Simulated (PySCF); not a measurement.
Spectra and structures to be paired. Computed with PySCF, TDDFT CAM-B3LYP/def2-SVPD, vertical, gas phase, core orbitals frozen in the response. Geometries: PBE0-D3(BJ)/def2-SVP; one conformer of each isolated species. Triplets are in the Tamm–Dancoff approximation. Atoms past krypton carry core potentials; spin–orbit coupling is left out.

A. `CCN(C=O)CC`
B. `[H][Sn]([CH3])([CH3])[NH]CC`
C. `[PH2][GeH2][Br]`
D. `C=CC[SeH]`
E. `CC(C)(C)NC=O`

Lowest singlet levels (six at most, fewer where fewer were computed) with oscillator strengths:

1. 5.84 eV (f 0.033); 6.09 eV (f 0.012); 6.41 eV (f 0.022); 6.64 eV (f 0.099); 6.89 eV (f 0.073); 7.09 eV (f 0.048); T1 5.18 eV
2. 5.71 eV (f 0.001); 6.84 eV (f 0.025); 6.85 eV (f 0.176); 7.47 eV (f 0.019); 7.60 eV (f 0.019); 7.65 eV (f 0.045); T1 5.03 eV
3. 5.60 eV (f 0.023); 6.14 eV (f 0.005); 6.36 eV (f 0.082); 6.54 eV (f 0.010); 7.06 eV (f 0.011); 7.31 eV (f 0.015); T1 5.10 eV
4. 4.75 eV (f 0.003); 5.48 eV (f 0.051); 6.39 eV (f 0.032); 6.61 eV (f 0.154); 6.88 eV (f 0.052); 7.02 eV (f 0.123); T1 4.13 eV
5. 5.66 eV (f 0.001); 6.90 eV (f 0.013); 7.07 eV (f 0.048); 7.52 eV (f 0.203); 8.01 eV (f 0.006); 8.13 eV (f 0.078); T1 5.16 eV

Question: Which spectrum belongs to which structure?

Answer: 1 = C, 2 = A, 3 = B, 4 = D, 5 = E.
- A: S1 at 5.71 eV, HOMO-1→LUMO+1 (70%), HOMO-1→LUMO+3 (11%), HOMO-1→LUMO+4 (11%); Löwdin shares by element: HOMO nitrogen 42%, oxygen 24%, carbon 13% or more (atoms not listed hold the other 21%); LUMO carbon 39% or more, hydrogen 7% or more (atoms not listed hold the other 54%); HOMO -8.46 and LUMO 1.11 eV.
- B: S1 at 5.60 eV, HOMO→LUMO+2 (36%), HOMO→LUMO (32%), HOMO→LUMO+3 (16%); Löwdin shares by element: HOMO nitrogen 59%, carbon 17% or more, tin 8% (atoms not listed hold the other 17%); LUMO tin 42%, carbon 16% or more, hydrogen 6% or more (atoms not listed hold the other 36%); HOMO -7.61 and LUMO 0.97 eV.
- C: S1 at 5.84 eV, HOMO→LUMO (80%), HOMO→LUMO+1 (9%); Löwdin shares by element: HOMO phosphorus 45%, bromine 25%, germanium 16%, hydrogen 5% or more; LUMO bromine 30%, germanium 29%, phosphorus 16%, hydrogen 10% or more (atoms not listed hold the other 16%); HOMO -9.07 and LUMO -0.03 eV.
- D: S1 at 4.75 eV, HOMO→LUMO (73%), HOMO→LUMO+1 (15%); Löwdin shares by element: HOMO selenium 75%, carbon 13% or more, hydrogen 6% or more; LUMO selenium 48%, carbon 38%; HOMO -7.88 and LUMO 0.50 eV.
- E: S1 at 5.66 eV, HOMO→LUMO+1 (94%); Löwdin shares by element: HOMO oxygen 64%, carbon 13% or more, hydrogen 8% or more, nitrogen 6%; LUMO carbon 28% or more, hydrogen 23% or more (atoms not listed hold the other 49%); HOMO -8.87 and LUMO 1.03 eV.
A and B have S1 within 0.12 eV of each other; their strongest listed levels stand at 6.85 eV (f 0.176) and 6.36 eV (f 0.082).
A and C have S1 within 0.13 eV of each other; their strongest listed levels stand at 6.85 eV (f 0.176) and 6.64 eV (f 0.099).
A and E have S1 within 0.06 eV of each other; their strongest listed levels stand at 6.85 eV (f 0.176) and 7.52 eV (f 0.203).
B and E have S1 within 0.07 eV of each other; their strongest listed levels stand at 6.36 eV (f 0.082) and 7.52 eV (f 0.203).

Timing: 5 timed runs behind this (TDDFT CAM-B3LYP/def2-SVPD; inputs of 7 to 19 atoms) took 66 s to 4.8 min of wall time each (median 2.9 min), on one thread of Intel Xeon at 2.5 GHz (where recorded). Some hosts were shared with other jobs.
